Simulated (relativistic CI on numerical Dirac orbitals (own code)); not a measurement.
**Hyperfine structure of Ac⁵²⁺, mass number 227**

Computed by Dirac-Coulomb-Breit CI, KLI orbitals optimised for each configuration, QED by a radiative potential, unscaled Slater integrals (own radial code, finite nucleus).

Configurations in the expansion (outside the closed core [Ar] 3d10): 4s2 4p6 4d, 4s2 4p6 4f, 4s2 4p5 4d2, 4s2 4p5 4d 4f, 4s 4p6 4d2, 4s 4p6 4d 4f, 4s2 4p6 5s, 4s2 4p6 5p, 4p6 4d3, 4p5 4d4, 4p5 4d3 4f, 4s 4p6 4f2, 4s 4p5 4f3, 4p6 4f3. Double excitations out of closed p, d and f shells are left out; levels of such configurations are missing from the list, as are those of other unlisted configurations, and high levels can miss mixing partners.

Nuclear spin I = 3/2, μ = 1.1 μN, Q = 1.74 b (tables of Stone and Pyykkö). The electronic factors are computed for point nuclear moments, without core polarisation or the Bohr-Weisskopf and QED corrections.

| Level | E (cm⁻¹) | A (MHz) | B (MHz) |
| --- | --- | --- | --- |
| 4s2 4p6 4d 2D_3/2 | 0 | 44970 | 78400 |
| 4s2 4p6 4d 2D_5/2 | 412734 | 17340 | 86800 |
| 4s2 4p5 4d2 4D°_1/2 | 1694934 | 7083 |  |
| 4s2 4p5 4d2 4G°_9/2 | 2093401 | 45460 | -402000 |
| 4s2 4p5 4d2 2H°_11/2 | 2141469 | 43860 | -291000 |

Levels with J = 0, under 50 % of one LS term, or S terms without an open s electron are left out. Small factors come from cancelling terms and can be off by tens of per cent or more.

At this charge energies of transitions that change n are usually good to better than 1 %, and those within a shell (Δn = 0) to a few per cent.

(1) Give the hyperfine levels of 4s2 4p6 4d 2D_3/2 relative to its centre of gravity.

## Answers

(1) With K = F(F + 1) − I(I + 1) − J(J + 1), E = AK/2 + B[¾K(K + 1) − I(I + 1)J(J + 1)]/[2I(2I − 1)J(2J − 1)]: F = 0: -70680, F = 1: -104100, F = 2: -92510, F = 3: 120800 MHz.

LS names give the leading component of a level, which can be under half, so a name can repeat, a term be missing and a line seem to break the LS rules.

The run behind this took 2.6 s of wall time on one thread of Arm Neoverse N1. The host was shared with other jobs, which can slow a run.
